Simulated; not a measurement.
Reactions of `CB[SiH2]C`.

Gas-phase electronic energies from the program, PBE0-D4/def2-TZVP geometries. CCSD(T)/CBS is the MP2 limit (def2-TZVPP, def2-QZVPP) plus CCSD(T) − MP2 in def2-TZVPP, frozen cores. This one scheme is used for every species. Functionals use def2-TZVPP. Elements past krypton have def2 core potentials. For Sn outer-core shells are correlated without core-valence functions, which leaves a few kJ/mol of doubt a bond. One conformer a species, not always the lowest.

```
                                                 reaction  CCSD(T)/CBS(def2) (kJ/mol)
                    `CB[SiH2]C` + NH₃ → `C[SiH2]BN` + CH₄                        -146
      `CB[SiH2]C` + `O[SiH2]F` → `CBO[SiH2]F` + `C[SiH3]`                        -163
`CB[SiH2]C` + `O=C[O][SnH3]` → `CBOC=O` + `C[SiH2][SnH3]`                        -115
      `CB[SiH2]C` + `BS[SiH3]` → `BS[SiH2]BC` + `C[SiH3]`                           ?
```

(1) Fill in the missing values. (Best estimate.)

Largest T1 diagnostic: 0.017, for `O=C[O][SnH3]`.

## Answers

(1) The program gave: `CB[SiH2]C` + `BS[SiH3]` → `BS[SiH2]BC` + `C[SiH3]`: -8.8 kJ/mol.

Wall-clock times of runs on species here (4 to 13 atoms): PBE0-D4/def2-TZVPP single point (12 runs), 0.25 to 6.5 s each; CCSD(T)/def2-TZVPP single point (12 runs), 0.55 s to 10 min each. They ran on 2 to 4 threads of various AMD EPYC, Arm Neoverse and Intel Xeon processors (where recorded). Some hosts were shared, so the times are rough. The program was a development build.
